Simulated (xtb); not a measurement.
Someone meant to run GFN2-xTB in xtb on hydrogen sulfide (H2S), singlet, at a GFN2-xTB geometry, atoms displaced at random by about 0.06 Å a coordinate.

xtb was given this input:
```
$ xtb mol.xyz --gfn 2 --chrg 0 --uhf 0 --ohess --alpb dmsso --json

# file mol.xyz
3

S      0.08069545    -0.03592277     0.13444250
H     -0.01365503     1.02915635    -0.82398990
H     -0.00447158    -0.90197738    -0.94940531
```

What the program printed (banner, timings and long lists left out):

```
   ID    Z sym.   atoms
    1   16 S      1
    2    1 H      2, 3

           -------------------------------------------------
          |                Calculation Setup                |
           -------------------------------------------------

########################################################################
[ERROR] Program stopped due to fatal error
-2- Could not setup defaults
-1- solv_model_loadInternalParam: solvent: 'dmsso' is not parametrized
########################################################################
```

Q: Find the mistake and give the fix.

A: The solvent name is misspelt. The program stops before any SCF cycle: `-1- solv_model_loadInternalParam: solvent: 'dmsso' is not parametrized`. Mend: a solvent from the ALPB list, or none as in the mended run.
```diff
-$ xtb mol.xyz --gfn 2 --chrg 0 --uhf 0 --ohess --alpb dmsso --json
+$ xtb mol.xyz --gfn 2 --chrg 0 --uhf 0 --ohess --json
```
The mended run converges to -4.25628 Eh.
